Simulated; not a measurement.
`B[SiH](F)[SeH]` + `C[O][GaH][OH]` → `C[O][GaH][SeH]` + `B[SiH](O)F`  (redistribution)

Gas-phase electronic energies from the program, PBE0-D4/def2-TZVP geometries. CCSD(T)/CBS adds triple-zeta CCSD(T) − MP2 to the extrapolated MP2 energy (def2 sets, frozen cores). DFT in def2-TZVPP. For Ga, Se outer-core shells are correlated without core-valence functions, which leaves a few kJ/mol of doubt a bond. Scalar relativity is left out up to krypton. Each species was taken in one conformer, which may not be the lowest. Close contacts that the SMILES don't draw, and that count in the energies: Se···B 2.25 Å in `B[SiH](F)[SeH]`.

```csv
level,ΔE (kJ/mol)
PBE0-D4,-47.9
ωB97M-V,-61.4
SCS-MP2/def2-TZVPP,-68.2
CCSD(T)/def2-TZVPP,-63.6
```

(1) What does CCSD(T)/CBS give? (An estimate is asked.)

Largest T1 diagnostic among the species: 0.015.

Answers

(1) The program gave: -65.3 kJ/mol. The listed levels differ from it by 17.4, 3.9, -2.9, 1.7 kJ/mol.

From PBE to PBE0 (25 % exact exchange), in def2-TZVPP and without D4, ΔE moves by −16.6 kJ/mol. In def2-TZVPP, CCSD(T) changes the Hartree–Fock value by +71.7 kJ/mol (the triples alone add +11.5 kJ/mol) and MP2 changes it by +80.6 kJ/mol. The D4 term adds +4.7 kJ/mol with B3LYP and +2.2 kJ/mol with PBE0; it sums over pairs of atoms, weighted by their polarisabilities, and B3LYP, whose exchange is more repulsive, gets the larger term.

B3LYP here is the variant with VWN-RPA as its local correlation; programs differ in this.

CCSD(T)/CBS has its own doubt, a few kJ/mol and more with outer-core shells, so smaller differences from it don't rank the levels.

Wall-clock times of runs on species here (8 to 9 atoms): PBE0-D4/def2-TZVPP single point (4 runs), 2.9 to 7 s each on 2 to 4 threads; PBE0-D4/def2-TZVP vibrational analysis (3 runs), 92 s to 2.5 min each on 2 to 4 threads, plus one NVIDIA H100 GPU for one of the runs. They ran on AMD EPYC 7R13 or Arm Neoverse V1. The hosts and some GPUs were shared, so the times are rough. The program was a development build.
